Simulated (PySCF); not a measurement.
Cl2Mg, triplet, geometry from GFN2-xTB (such geometries of metal compounds can be far from the true shape) (a higher spin typed on purpose: for a closed-shell molecule this is an excited state); PBE0/cc-pVDZ run with PySCF.

Starting point, a job that works:

The PySCF input:
```python
from pyscf import gto, scf, dft

mol = gto.M(
    atom='''
Mg    0.00000000    0.00000000    0.00000000
Cl    0.00000000    0.00000000    2.37523307
Cl   -0.00000000   -0.00000000   -2.37523307
''',
    basis='cc-pvdz',
    spin=2,
    verbose=4,
)

mf = dft.UKS(mol)
mf.xc = 'pbe0'
mf.kernel()
```

It converges to -1120.04848 Eh.

Edit:
```diff
 mf = dft.UKS(mol)
-mf.xc = 'pbe0'
+mf.xc = '0.25*HF + PBE, PBE'
 mf.kernel()
```

Q: Predict the outcome of the edited job.

A: The exchange weights add up to more than one. The run ends without an error, but with the wrong result: -1137.79108 Eh against -1120.04848 Eh for the correct input (-17.74 Eh). Signs: functional in use 0.25*HF + PBE, PBE in place of pbe0.

Edit:
```diff
 mf = dft.UKS(mol)
-mf.xc = 'pbe0'
+mf.xc = '0.25*HF + 0.75*PBE + PBE'
 mf.kernel()
```

Q: What does the program do after this edit?

A: The text has no comma between exchange and correlation. The run ends without an error, but with the wrong result: -1192.96942 Eh against -1120.04848 Eh for the correct input (-72.92 Eh). Signs: functional in use 0.25*HF + 0.75*PBE + PBE in place of pbe0. <S^2> gives no warning: 2.006 against 2.004.
